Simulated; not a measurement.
The numbers below are computed, except where a source is named.
Problem. These are the eigenvalues of the occupied orbitals of an atom or ion with whole-number occupations (eV). Level of theory: scalar-relativistic Kohn-Sham, BLYP, spin-polarised, spherical densities, finite nucleus; Fermi nuclear charge, rms radius of each element as measured or else 0.836 A^(1/3) + 0.57 fm (a radial shooting solver on a logarithmic mesh with Libxc functionals).

1s up: -122338.5
1s down: -122338.3
2s up: -23190.50
2s down: -23190.43
2p up: -19161.83
2p down: -19161.72
3s up: -6010.476
3s down: -6010.094
3p up: -4897.364
3p down: -4896.960
3d up: -3959.641
3d down: -3959.309
4s up: -1662.799
4s down: -1662.471
4p up: -1299.108
4p down: -1298.805
4d up: -943.0295
4d down: -942.6970
4f up: -569.8755
4f down: -569.4311
5s up: -487.9551
5s down: -486.6354
5p up: -373.2255
5p down: -371.6123
5d up: -254.1842
5d down: -252.1592
6s up: -183.7743
6s down: -180.3616
6p up: -148.9503
5f up: -141.6944

Which element is it, and in what charge state? The configuration may be excited. Open shells, if any, are filled with parallel spins first.

Solution. Z = 94, plutonium, charge +10: Pu10+ in [Hg] 5f2 6p2. The list shows which subshells hold electrons but not how many an open one holds; the 1s level, -4495.9 hartree, gives Z - s = 94.8 by -(Z - s)^2/2, which with screening and relativity narrows Z to a few neighbours, and the depths of the outer levels then fix element, charge and occupations together.

The calculation behind this needed 0.34 s of wall time on one thread (processor not recorded).
